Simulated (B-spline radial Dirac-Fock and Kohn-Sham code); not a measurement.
# How the binding energies of Pu⁷¹⁺ add up

System: the Pu⁷¹⁺ ion in the configuration [Ar] 3d5; nuclear rms radius 5.8948 fm (A = 244).

Method: relaxed Dirac-Fock hole states (ΔSCF) with Breit and QED corrections and a finite nucleus. Computed with a radial atomic solver. No correlation. Energies are counted from the vacuum level.

All terms are in eV, carry their sign (relaxation lowers the binding energy) and add up to the binding energy; ⟨r⟩ is the mean radius of the orbital in the initial state.

| subshell | −ε (Koopmans) | relaxation | Gaunt | retardation | QED | binding energy | ⟨r⟩ (bohr) |
| --- | --- | --- | --- | --- | --- | --- | --- |
| 1s | 128205.3 | -50.44 | -571.90 | 55.07 | -277.21 | 127360.8 | 0.013 |
| 2s | 28651.7 | -14.95 | -71.21 | 5.46 | -47.22 | 28523.8 | 0.054 |
| 2p1/2 | 27851.7 | -19.26 | -116.83 | 10.04 | -4.51 | ? | 0.044 |
| 2p3/2 | 23539.1 | -14.66 | -72.58 | 17.08 | -6.59 | 23462.4 | 0.054 |
| 3s | 10840.7 | -2.16 | -17.16 | 1.62 | -12.15 | 10810.8 | 0.137 |
| 3p1/2 | 10501.1 | -2.76 | -27.53 | 2.39 | -1.70 | 10471.5 | 0.128 |
| 3p3/2 | 9398.9 | -1.97 | -17.35 | 4.48 | -2.14 | 9382.0 | 0.144 |
| 3d | 8823.0 | -2.73 | -10.32 | 1.74 | 0.20 | 8811.9 | 0.128 |

Task: Which binding energy belongs in the row of 2p1/2?

Result: 27721.2 eV, the sum of the terms in that row (to rounding).

For the deepest level, K (1s), the Breit terms make up -0.406 % of the binding energy, QED -0.218 % and orbital relaxation -0.040 %.

Spin-orbit splittings: 2p 4258.8 eV, 3p 1089.6 eV.

Going to the tabulated ground configuration of the next ion removes an electron from M4,5 (3d), computed at 8811.9 eV. NIST lists 8710 ± 60 eV as the ionisation energy of this species (theoretical), -101.90 eV from the computed value. Where a p, d or f shell is open in either ion the computed value averages over both j values and all terms, while the table refers to the lowest levels; that difference holds spin-orbit splitting (largest in heavy or highly charged ions), term energies where several electrons share open shells, and correlation, and it can reach 10 % or more.
